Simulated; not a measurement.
All-electron atom: Th17+ in [Xe] 4f14 5d5.

Calculated with a radial shooting solver on a logarithmic mesh with Libxc functionals: scalar-relativistic Kohn-Sham, r2SCAN, spin-polarised, spherical densities, finite nucleus; open shells are filled with parallel spins first (spin-orbit coupling, left out, can overturn this in heavy ions); meta-GGA in the generalised Kohn-Sham scheme; Fermi nuclear charge, rms radius 5.7848 fm.

Energy parts (hartree):
total: -26343.0747
kinetic: 30688.8219
electron-nucleus: -65537.2328
Hartree: 8947.3335
exchange-correlation: -441.9973

Orbitals (lengths in bohr, moments of r in powers of bohr; <r^-3> diverges for s and p1/2; r(max) is where P^2 peaks):
1s down: occ. 1; eigenvalue (hartree) -4055.989; <1/r> 117.9; r(max) 0.008451; <r> 0.01410
1s up: occ. 1; eigenvalue (hartree) -4055.988; <1/r> 117.9; r(max) 0.008451; <r> 0.01410
2s up: occ. 1; eigenvalue (hartree) -763.3745; <1/r> 27.80; r(max) 0.04994; <r> 0.05922
2s down: occ. 1; eigenvalue (hartree) -763.3096; <1/r> 27.80; r(max) 0.04994; <r> 0.05922
2p up: occ. 3; eigenvalue (hartree) -641.1102; <r^-3> 43310; <1/r> 23.49; r(max) 0.04242; <r> 0.05486
2p down: occ. 3; eigenvalue (hartree) -641.0566; <r^-3> 43310; <1/r> 23.49; r(max) 0.04242; <r> 0.05486
3s up: occ. 1; eigenvalue (hartree) -200.7786; <1/r> 10.28; r(max) 0.1411; <r> 0.1526
3s down: occ. 1; eigenvalue (hartree) -200.7660; <1/r> 10.28; r(max) 0.1411; <r> 0.1526
3p up: occ. 3; eigenvalue (hartree) -166.5055; <r^-3> 10450; <1/r> 9.057; r(max) 0.1433; <r> 0.1564
3p down: occ. 3; eigenvalue (hartree) -166.4881; <r^-3> 10450; <1/r> 9.057; r(max) 0.1433; <r> 0.1563
3d up: occ. 5; eigenvalue (hartree) -135.6385; <r^-3> 1180; <1/r> 8.416; r(max) 0.1172; <r> 0.1422
3d down: occ. 5; eigenvalue (hartree) -135.5970; <r^-3> 1180; <1/r> 8.415; r(max) 0.1172; <r> 0.1422
4s up: occ. 1; eigenvalue (hartree) -59.55918; <1/r> 4.479; r(max) 0.3145; <r> 0.3310
4s down: occ. 1; eigenvalue (hartree) -59.51120; <1/r> 4.474; r(max) 0.3147; <r> 0.3312
4p up: occ. 3; eigenvalue (hartree) -48.27992; <r^-3> 2725; <1/r> 3.970; r(max) 0.3347; <r> 0.3551
4p down: occ. 3; eigenvalue (hartree) -48.24037; <r^-3> 2719; <1/r> 3.967; r(max) 0.3349; <r> 0.3552
4d up: occ. 5; eigenvalue (hartree) -36.51311; <r^-3> 280.4; <1/r> 3.587; r(max) 0.3380; <r> 0.3688
4d down: occ. 5; eigenvalue (hartree) -36.46183; <r^-3> 280.1; <1/r> 3.586; r(max) 0.3383; <r> 0.3687
4f up: occ. 7; eigenvalue (hartree) -23.94355; <r^-3> 62.05; <1/r> 3.242; r(max) 0.2956; <r> 0.3668
4f down: occ. 7; eigenvalue (hartree) -23.88186; <r^-3> 62.20; <1/r> 3.247; r(max) 0.2957; <r> 0.3659
5s up: occ. 1; eigenvalue (hartree) -21.82441; <1/r> 2.040; r(max) 0.6541; <r> 0.6822
5s down: occ. 1; eigenvalue (hartree) -21.55806; <1/r> 2.058; r(max) 0.6508; <r> 0.6786
5p up: occ. 3; eigenvalue (hartree) -18.21636; <r^-3> 681.0; <1/r> 1.805; r(max) 0.7184; <r> 0.7514
5p down: occ. 3; eigenvalue (hartree) -17.90246; <r^-3> 695.0; <1/r> 1.819; r(max) 0.7148; <r> 0.7479
5d up: occ. 5; eigenvalue (hartree) -14.14724; <r^-3> 64.25; <1/r> 1.575; r(max) 0.7955; <r> 0.8399
5d down: occ. 0; eigenvalue (hartree) -13.79853; <r^-3> 65.41; <1/r> 1.585; r(max) 0.7911; <r> 0.8369

The highest occupied level is 5d up at -384.97 eV. Spin moment in Bohr magnetons: 5. For comparison, the ionisation energy in NIST's Atomic Spectra Database is 389 eV (theoretical). In exact Kohn-Sham theory the highest level is minus the ionisation energy, but local and semilocal functionals leave it too shallow, through self-interaction and a potential that decays too fast; potentials with the right tail come closer. The spin density at the nucleus is -105.8 e/bohr^3 (1s -1.2, 2s -35.0, 3s 9.2, 4s 54.3, 5s -133.0). Summed over all electrons, <r^2> = 14.11 bohr^2, which gives a Langevin (diamagnetic) susceptibility term of -11.2 x 10^-6 cm^3/mol. The density falls to 0.001 e/bohr^3 at r = 1.89 bohr.

Cost: the run behind this took 0.18 s on one thread (processor not recorded).
